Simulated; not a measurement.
Consider the formal exchange of groups at the Si–C bond: `C[SiH2]CF` + `C[SiH2]F` → `C[SiH2][SiH](C)F` + `CF`.

Computed with an electronic-structure code on PBE0-D4/def2-TZVP structures; ΔE is electronic, products minus reactants. CCSD(T)/CBS is the MP2 limit (def2-TZVPP, def2-QZVPP) plus CCSD(T) − MP2 in def2-TZVPP, frozen cores. This one scheme is used for every species. DFT in def2-TZVPP. B3LYP here is the variant with VWN-RPA as its local correlation; programs differ in this. HSE06 is defined as in plane-wave codes. One conformer a species, not always the lowest.

Is it downhill or uphill in electronic energy at CCSD(T)/CBS, and by how much? (Best estimate.)

Computed: Downhill: ΔE = -0.10 eV.

What do these levels give: LDA (SPW92), B3LYP-D4, HSE06-D4, PBE, revPBE, r2SCAN, CAM-B3LYP, RPA@PBE/def2-TZVPP, HF/def2-SVP, CCSD/def2-SVP, SCS-MP2/def2-TZVPP, CCSD/CBS(def2)? (An estimate is asked.)

Computed: LDA (SPW92) -0.15, B3LYP-D4 -0.12, HSE06-D4 -0.19, PBE -0.18, revPBE -0.19, r2SCAN -0.11, CAM-B3LYP -0.03, RPA@PBE/def2-TZVPP -0.07, HF/def2-SVP -0.04, CCSD/def2-SVP -0.09, SCS-MP2/def2-TZVPP -0.04, CCSD/CBS(def2) -0.08 eV.

Largest T1 diagnostic among the species: 0.011.

From BLYP to BHLYP (50 % exact exchange), in def2-TZVPP and without D4, ΔE moves by +0.04 eV. The D4 term adds −0.04 eV with B3LYP and −0.03 eV with PBE0; it sums over pairs of atoms, weighted by their polarisabilities, and B3LYP, whose exchange is more repulsive, gets the larger term.

Wall-clock times of runs on species here (5 to 14 atoms): HSE06-D4/def2-TZVPP single point, 0.65 s on 2 threads; CCSD(T)/def2-TZVPP single point (4 runs), 1.5 s to 8.8 min each on 2 to 4 threads, plus one NVIDIA H100 GPU for one of the runs. They ran on various AMD EPYC and Arm Neoverse processors (where recorded). Some hosts and some GPUs were shared, and the program was a development build.
